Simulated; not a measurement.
Results of a calculation; reference values are marked as such.
Question: Level of theory: scalar-relativistic Kohn-Sham, LDA (Slater exchange, Perdew-Wang correlation), spin-polarised, spherical densities, finite nucleus; open shells are filled with parallel spins first (spin-orbit coupling, left out, can overturn this in heavy ions); Fermi nuclear charge, rms radius of each element as measured or else 0.836 A^(1/3) + 0.57 fm (a radial shooting solver on a logarithmic mesh with Libxc functionals). Response by self-consistent Sternheimer equations with the Hartree and adiabatic LDA kernel, the relativistic mass of each level held fixed and spin-orbit coupling left out. For heavy and open-shell atoms this level of theory can miss by tens of per cent. Estimate the static dipole polarisabilities of Sr2+ ([Kr]) and Rf ([Rn] 5f14 6d2 7s2) and the C6 coefficients of the three pairs.

Answer: alpha = 5.933 and 101.2 bohr^3; C6 = 29.52 (Sr2+-Sr2+), 151.9 (Sr2+-Rf), 1222 (Rf-Rf) hartree bohr^6.

Timing: of two timed runs behind this, the shorter needed 0.81 s of wall time and the longer 2.4 s, on one thread (processor not recorded).
